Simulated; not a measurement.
Ag4+, configuration [Ar] 3d10 4s2 4p5 4d7 5p1 (not the ground configuration). Calculated with a radial shooting solver on a logarithmic mesh with Libxc functionals: Dirac Kohn-Sham, PBE, spin-unpolarised, spherical densities, point nucleus; open shells fill j = l - 1/2 first.

Normalised radial functions P(r) = r R(r) (large component), r in bohr:

```
   r/bohr * 4s1/2 (the largest magnitude, 1.24, reaches the edge; | marks zero)
 0.001875                             | *
 0.002165                             | *
 0.002501                             | *
 0.002865                             |  *
 0.003309                             |  *
 0.003821                             |  *
 0.004378                             |  *
 0.005056                             |   *
 0.005793                             |   *
  0.00669                             |    *
 0.007726                             |    *
 0.008852                             |    *
  0.01022                             |     *
  0.01181                             |     *
  0.01353                             |     *
  0.01562                             |     *
   0.0179                             |     *
  0.02067                             |    *
  0.02387                             |    *
  0.02735                             |   *
  0.03158                             |  *
  0.03618                             |*
  0.04179                            *|
  0.04826                          *  |
  0.05529                        *    |
  0.06386                      *      |
  0.07375                    *        |
  0.08449                   *         |
  0.09758                   *         |
   0.1118                     *       |
   0.1291                       *     |
   0.1491                           * |
   0.1708                             |  *
   0.1973                             |       *
   0.2278                             |           *
    0.261                             |              *
   0.3015                             |              *
   0.3454                             |           *
   0.3989                             |    *
   0.4606                          *  |
   0.5278                 *           |
   0.6095         *                   |
   0.6983    *                        |
   0.8064  *                          |
   0.9314   *                         |
    1.067       *                     |
    1.232             *               |
    1.423                  *          |
     1.63                      *      |
    1.883                         *   |
    2.157                           * |
    2.491                            *|
    2.877                             *
    3.297                             *
    3.807                             *
    4.397                             *
    5.037                             *
    5.818                             *
    6.665                             *
    7.697                             *
```

4s1/2: eigenvalue -159.33 eV, 3 radial nodes at r = 0.0391, 0.157, 0.438 bohr, <r> = 0.894 bohr, 90 % of the charge inside 1.29 bohr.

The run behind this took 0.18 s of wall time on one thread (processor not recorded).
